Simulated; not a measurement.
The tennessine ion Ts50+, configuration [Xe] 4f11 6s2 (not the ground configuration). Method: scalar-relativistic Kohn-Sham, LDA (Slater exchange, Perdew-Wang correlation), spin-unpolarised, spherical densities, finite nucleus; Fermi nuclear charge, rms radius 6.13 fm (estimated from 0.836 A^(1/3) + 0.57 fm); computed with a radial shooting solver on a logarithmic mesh with Libxc functionals.

Unscreened Slater integrals over Kohn-Sham orbitals (hartree). Empty in this configuration: 5d.

\begin{tabular}{lr}
integral & value \\ \hline
F0(6s,6s) & 1.4248 \\
F0(6s,5p) & 1.6258 \\
G1(6s,5p) & 0.20812 \\
F0(6s,5s) & 1.6743 \\
G0(6s,5s) & 0.12370 \\
F0(6s,4f) & 1.8441 \\
G3(6s,4f) & 0.10303 \\
F0(6s,5d) & 1.6015 \\
G2(6s,5d) & 0.28389 \\
F0(5p,5p) & 2.0641 \\
F2(5p,5p) & 1.0964 \\
F0(5p,5s) & 2.1761 \\
G1(5p,5s) & 1.3308 \\
F0(5p,4f) & 2.5156 \\
F2(5p,4f) & 0.84852 \\
G2(5p,4f) & 0.24010 \\
G4(5p,4f) & 0.23321 \\
F0(5p,5d) & 2.0048 \\
F2(5p,5d) & 1.0490 \\
G1(5p,5d) & 1.3291 \\
G3(5p,5d) & 0.84892 \\
F0(5s,5s) & 2.3226 \\
F0(5s,4f) & 2.7582 \\
G3(5s,4f) & 0.33221 \\
F0(5s,5d) & 2.1036 \\
G2(5s,5d) & 0.91543 \\
F0(4f,4f) & 4.0309 \\
F2(4f,4f) & 2.1532 \\
F4(4f,4f) & 1.4099 \\
F6(4f,4f) & 1.0331 \\
F0(4f,5d) & 2.4178 \\
F2(4f,5d) & 0.77540 \\
F4(4f,5d) & 0.40217 \\
G1(4f,5d) & 0.21285 \\
G3(4f,5d) & 0.23649 \\
G5(4f,5d) & 0.20424 \\
F0(5d,5d) & 1.9532 \\
F2(5d,5d) & 1.0193 \\
F4(5d,5d) & 0.70856 \\
\end{tabular}

Derived for the open shells (J is the average intra-shell exchange parameter used in DFT+U). 4f: F4/F2 = 0.655, F6/F2 = 0.480, J = (286 F2 + 195 F4 + 250 F6)/6435 = 0.1786 hartree.

The run behind this took 0.19 s on one thread (processor not recorded).
